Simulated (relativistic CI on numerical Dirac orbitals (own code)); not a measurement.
**Radial parameters of No⁴⁰⁺**

Calculated at this level of theory: Dirac-Coulomb-Breit CI, orbitals from a KLI potential per configuration, model QED (radiative potential, 1s self-energy scaled to tabulated hydrogen-like ionisation energies), unscaled Slater integrals (own radial code, finite nucleus).

Slater integrals F^k, G^k are unscaled and averaged over j, outside the closed core [Kr] 4d10; ζ comes from projecting the Hamiltonian with its Breit term on Σ l·s of the shell.

- 4f14 5s 5p: G^1(5s,5p) = 242410, ζ(5p) = 787270 cm⁻¹; <r>(5s) = 0.5014, <r^2>(5s) = 0.2806, <r>(5p) = 0.5424, <r^2>(5p) = 0.3299 (bohr units).
- 4f14 5s 5d: G^2(5s,5d) = 168760, ζ(5d) = 84953 cm⁻¹; <r>(5s) = 0.5014, <r^2>(5s) = 0.2806, <r>(5d) = 0.5802, <r^2>(5d) = 0.3792 (bohr units).
- 4f14 5s 5f: G^3(5s,5f) = 130110, ζ(5f) = 16039 cm⁻¹; <r>(5s) = 0.5013, <r^2>(5s) = 0.2805, <r>(5f) = 0.6011, <r^2>(5f) = 0.4104 (bohr units).

Averages of the first 10 configurations, taken without configuration mixing, which lowers the lowest level and can move excited configurations by several eV; other configurations of the list can lie among them:

```json
{"Configuration": "4f14 5s2", "Parity": "even", "States": "1", "Average energy above the lowest level (eV)": "1.1"}
{"Configuration": "4f14 5s 5p", "Parity": "odd", "States": "12", "Average energy above the lowest level (eV)": "183.5"}
{"Configuration": "4f14 5s 5d", "Parity": "even", "States": "20", "Average energy above the lowest level (eV)": "388.5"}
{"Configuration": "4f14 5s 5f", "Parity": "odd", "States": "28", "Average energy above the lowest level (eV)": "571.9"}
{"Configuration": "4f14 5p 5d", "Parity": "odd", "States": "60", "Average energy above the lowest level (eV)": "575.8"}
{"Configuration": "4f14 5s 5g", "Parity": "even", "States": "36", "Average energy above the lowest level (eV)": "732.9"}
{"Configuration": "4f13 5s2 5p", "Parity": "even", "States": "84", "Average energy above the lowest level (eV)": "461.3"}
{"Configuration": "4f13 5s2 5d", "Parity": "odd", "States": "140", "Average energy above the lowest level (eV)": "669.9"}
{"Configuration": "4f14 5p2", "Parity": "even", "States": "15", "Average energy above the lowest level (eV)": "374.3"}
{"Configuration": "4f13 5p3", "Parity": "even", "States": "280", "Average energy above the lowest level (eV)": "843.5"}
```

The calculation behind this needed 4.4 s of wall time on one thread of Arm Neoverse N1. The host was shared, so the time is rough.
